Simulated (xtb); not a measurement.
HCl₂Si, doublet, at a GFN2-xTB geometry; GFN2-xTB with ALPB(water) (xtb).

Starting point, a job that works:

The xtb input:
```
$ xtb mol.xyz --gfn 2 --chrg 0 --uhf 1 --alpb water --json

# file mol.xyz
4

Cl    -1.65128839    -0.35943612    -0.15557917
Si    -0.00792459     0.68031058     0.39809754
Cl     1.65928928    -0.31834917    -0.15989197
H     -0.02507086     1.99800184    -0.21035615
```

It converges to -11.36897 Eh.

Edit:
```diff
-$ xtb mol.xyz --gfn 2 --chrg 0 --uhf 1 --alpb water --json
+$ xtb mol.xyz --gfn 2 --chrg 0 --uhf 2 --alpb water --json
```

Question: Predict the outcome of the edited job.

Answer: --uhf was given the multiplicity, not the number of unpaired electrons. The program accepts it and gives the same energy as the correct input, -11.36897 Eh, so here the slip does no harm.

Edit:
```diff
-$ xtb mol.xyz --gfn 2 --chrg 0 --uhf 1 --alpb water --json
+$ xtb mol.xyz --gfn 2 --chrg 0 --uhf 1 --alpb waetr --json
```

Question: Predict the outcome of the edited job.

Answer: The solvent name is misspelt. The program stops before any SCF cycle: `-1- solv_model_loadInternalParam: solvent: 'waetr' is not parametrized`.

Edit:
```diff
 # file mol.xyz
-4
+3
-H     -0.02507086     1.99800184    -0.21035615
```

Question: Predict the outcome of the edited job.

Answer: The line of atom 4 (H) was lost. The run ends without an error, but with the wrong result: -10.87258 Eh against -11.36897 Eh for the correct input (311.5 kcal/mol). Signs: gap 2.69 eV in place of 3.42 eV; gradient norm 0.026 Eh/bohr in place of 0.008 Eh/bohr.

Edit:
```diff
-$ xtb mol.xyz --gfn 2 --chrg 0 --uhf 1 --alpb water --json
+$ xtb mol.xyz --gfn 2 --uhf 1 --alpb water --json
+# file .CHRG
+1
+
```

Question: Predict the outcome of the edited job.

Answer: A .CHRG file left from another job sets the charge, as no --chrg was typed. The run ends without an error, but with the wrong result: -11.02009 Eh against -11.36897 Eh for the correct input (218.9 kcal/mol). Signs: gap 2.92 eV in place of 3.42 eV; gradient norm 0.075 Eh/bohr in place of 0.008 Eh/bohr.
